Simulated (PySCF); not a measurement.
Choosing a molecule for a target property.

Each SMILES stands for a single optimised conformer of the isolated species, non-relativistic unless stated; the electronic structure was computed with PySCF and density fitting.

Dipoles, sizes and rotational constants follow the conformer. The torsions of the flexible species, by atom-mapped SMILES:
- `[cH:1]1[cH:2][s:3][c:4](-[c:5]2[cH:6][cH:7][o:8][cH:9]2)[cH:10]1`: S3–C4–C5–C6 180°
- `[CH3:1][P:2]([CH3:3])[CH2:4]/[P:5]=[CH:6]\[C:7]([F:8])([F:9])[F:10]`: C1–P2–C4–P5 78°, P2–C4–P5–C6 85°, P5–C6–C7–F8 -177°
- `[CH3:1][O:2][C@H:3]1[CH2:4][C:5]([CH3:6])=[C:7]1[C:8]([NH2:9])=[O:10]`: C1–O2–C3–C4 77°, C5–C7–C8–N9 166°, H–N9–C8–C7 -173°, H–N9–C8–C7 -13°
- `[F:1][CH:2]([F:3])[O:4][CH2:5][O:6][SiH:7]1[CH2:8][CH2:9][CH2:10]1`: F1–C2–O4–C5 -156°, C2–O4–C5–O6 62°, O4–C5–O6–Si7 55°, C5–O6–Si7–C8 179°
- `[cH:1]1[cH:2][o:3][c:4](-[c:5]2[cH:6][cH:7][cH:8][s:9]2)[cH:10]1`: O3–C4–C5–C6 0°
- `[CH2:1]=[CH:2][C@@H:3]1[C@@H:4]([SiH3:5])[C@@H:6]1[O:7][CH3:8]`: C1–C2–C3–C4 -139°, C4–C6–O7–C8 84°

The conformers of `C[P@](=O)(CCP)CCC#N` and `COCCOCCOC` aren't listed.

**Question.** Wanted: HOMO–LUMO gap between 4.5 eV and 5 eV (PBE0/pcSseg-1) and HOMO energy above -6.9 eV (PBE0/pcSseg-1), at GFN2-xTB geometries. Which candidate meets both?
A. `CP(C)C/P=C\C(F)(F)F`
B. `C1[C@@H](C(=C1C)C(N)=O)OC`
C. `o1ccc(-c2sccc2)c1`
D. `FC(F)OCO[SiH]1CCC1`
E. `C[P@](=O)(CCP)CCC#N`
F. `COCCOCCOC`
G. `c1coc(-c2cccs2)c1`

**Answer.** G. Computed values:
```
                  species  HOMO–LUMO gap  HOMO energy
      CP(C)C/P=C\C(F)(F)F        4.39 eV     -6.85 eV
        c1coc(-c2cccs2)c1        4.70 eV     -5.87 eV
        o1ccc(-c2sccc2)c1        5.14 eV     -6.10 eV
C1[C@@H](C(=C1C)C(N)=O)OC        6.27 eV     -7.00 eV
      C[P@](=O)(CCP)CCC#N        7.64 eV     -7.55 eV
       FC(F)OCO[SiH]1CCC1        8.44 eV     -7.98 eV
                COCCOCCOC        8.91 eV     -7.35 eV
```

**Question.** Wanted: smallest rotational constant below 0.75 GHz (GFN2-xTB) and dipole moment below 1.2 D (PBE0/pcSseg-1), at GFN2-xTB geometries. Which candidate meets both?
A. `c1(cccs1)-c1ccoc1`
B. `CP(C)C/P=C\C(F)(F)F`
C. `O([C@@H]1[C@@H]([C@H]1[SiH3])C=C)C`
D. `CO[C@H]1CC(C)=C1C(N)=O`

**Answer.** A. Computed values:
```
                           species  smallest rotational constant  dipole moment
               CP(C)C/P=C\C(F)(F)F                     0.516 GHz         2.75 D
                 c1(cccs1)-c1ccoc1                     0.614 GHz         0.99 D
            CO[C@H]1CC(C)=C1C(N)=O                     0.707 GHz         4.31 D
O([C@@H]1[C@@H]([C@H]1[SiH3])C=C)C                     0.790 GHz         1.32 D
```

Cost: 8 timed runs behind this (PBE0/pcSseg-1 NMR shielding; inputs of 16 to 23 atoms) took 31 s to 2.8 min of wall time each (median 56 s), on one thread of various Arm Neoverse and Intel Xeon processors (where recorded). Some hosts were shared, so the times are rough.
